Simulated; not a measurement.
`FC(F)=CC(F)F` + `OC(F)(F)F` → `FC(F)OC(F)(F)F` + `C=C(F)F` at 298.15 K and 1 bar (substitution at a C–C bond).

Computed with an electronic-structure code on PBE0-D4/def2-TZVP structures; ΔE is electronic, products minus reactants. CCSD(T)/CBS adds triple-zeta CCSD(T) − MP2 to the extrapolated MP2 energy (def2 sets, frozen cores). One conformer a species, not always the lowest.

```json
{"species": "`FC(F)=CC(F)F`", "CCSD(T)/CBS energy (Eh)": "-514.48665", "H − E (kJ/mol)": "152.9", "S (J/(mol·K))": "343.4"}
{"species": "`OC(F)(F)F`", "CCSD(T)/CBS energy (Eh)": "-413.21409", "H − E (kJ/mol)": "90.7", "S (J/(mol·K))": "289.8"}
{"species": "`FC(F)OC(F)(F)F`", "CCSD(T)/CBS energy (Eh)": "-650.83987", "H − E (kJ/mol)": "133.1", "S (J/(mol·K))": "362.0"}
{"species": "`C=C(F)F`", "CCSD(T)/CBS energy (Eh)": "-276.85281", "H − E (kJ/mol)": "109.1", "S (J/(mol·K))": "264.6"}
```

H − E and S are ideal-gas, rigid-rotor, harmonic terms from PBE0-D4/def2-TZVP, for one conformer and one mirror image of each species. 1 Eh = 2625.50 kJ/mol, R = 8.31446 J/(mol·K).

Question: By hand: ΔE, ΔH, ΔS and ΔG.

Answer: ΔE = (-650.83987) + (-276.85281) − (-514.48665) − (-413.21409) = 0.00806 Eh = 21.2 kJ/mol. Δ(H − E) = 133.1 + 109.1 − 152.9 − 90.7 = -1.4, so ΔH = 19.8 kJ/mol. ΔS = 362.0 + 264.6 − 343.4 − 289.8 = -6.6 J/(mol·K). ΔG = 19.8 − 298.15 × (-6.6)/1000 = 21.8 kJ/mol.

Question: By hand: the equilibrium constant, and the temperature at which ΔG would vanish if ΔH and ΔS stayed fixed.

Answer: log₁₀ K = −ΔG/(RT ln 10) = -3.8. ΔH and −TΔS have one sign here, so there is no such temperature.

The number of gas molecules stays the same, so ΔS is small and ΔH decides. A doubt of 5 kJ/mol in ΔE shifts log₁₀ K by 0.9 here. Other conformers and mirror images would add mixing entropy, several J/(mol·K) or more a flexible species. Modes under 60 cm⁻¹, often nearly free rotors, make the harmonic entropy too high. These are equilibria of isolated gas molecules and say nothing of rates. Largest T1 diagnostic: 0.012 (customary marks: 0.02 for closed shells, 0.045 for open ones).

ΔS is within the doubt of such terms, so its sign, and with it that verdict, could turn.

Wall-clock times of runs on species here (6 to 9 atoms): PBE0-D4/def2-TZVP relaxation (4 runs), 16 to 65 s each; PBE0-D4/def2-TZVP vibrational analysis (4 runs), 60 s to 3.5 min each. They ran on 2 to 4 threads of Arm Neoverse V1 or Arm Neoverse V2 (where recorded). Some hosts were shared, and the program was a development build.
